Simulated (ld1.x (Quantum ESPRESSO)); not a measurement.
**A failed generation for U (Z = 92)**

Input:

```
&input
   title='U', zed=92., rel=2, dft='PBE', iswitch=3,
   config='[Rn] 5f3 6d1 7s2 7p0', rel_dist='average',
   nld=7, rlderiv=4.10, eminld=-4.0, emaxld=5.0, deld=0.02
 /
 &inputp
   pseudotype=2, tm=.true., lloc=0,
   nlcc=.true., rcore=1.06,
   file_pseudopw='U.UPF', file_wfcaegen='ae.wfc', file_wfcncgen='nc.wfc', file_beta='beta', file_chi='chi'
 /
4
6P  2  1   6.00   0.00  1.65  1.65  0.0
6D  3  2   1.00   0.00  2.80  2.80  0.0
5F  4  3   3.00   0.00  1.85  1.85  0.0
7S  1  0   2.00   0.00  3.80  3.80  0.0
 &test
   configts(1)='5f3 6p6 6d1 7s2 7p0'
 /
```

```bash
ld1.x < U.in > U.out
```

End of the output:

```
     ------------------------ End of All-electron run ------------------------

     Computing logarithmic derivative in   4.09383

 %%%%%%%%%%%%%%%%%%%%%%%%%%%%%%%%%%%%%%%%%%%%%%%%%%%%%%%%%%%%%%%%%%%%%%%%%%%%%%
     Error in routine run_pseudo (1):
     Errors in PS-KS equation
 %%%%%%%%%%%%%%%%%%%%%%%%%%%%%%%%%%%%%%%%%%%%%%%%%%%%%%%%%%%%%%%%%%%%%%%%%%%%%%

     stopping ...
```

Why did it fail, and what change makes it run?

The run stopped because the pseudo-atom solver did not find the valence states with the expected number of nodes, which is the usual sign of a ghost state. A run that differs only in the following succeeds: core correction a·sin(br)/r model core, default radius (core density twice the valence density). The answer isn't unique; the calculation gave this one.

Cost: of two timed runs behind this (1 unconverged or failed), the shorter lasted 0.79 s of wall time and the longer 4.4 s, on one thread (processor not recorded). Quantum ESPRESSO was version 7.5.
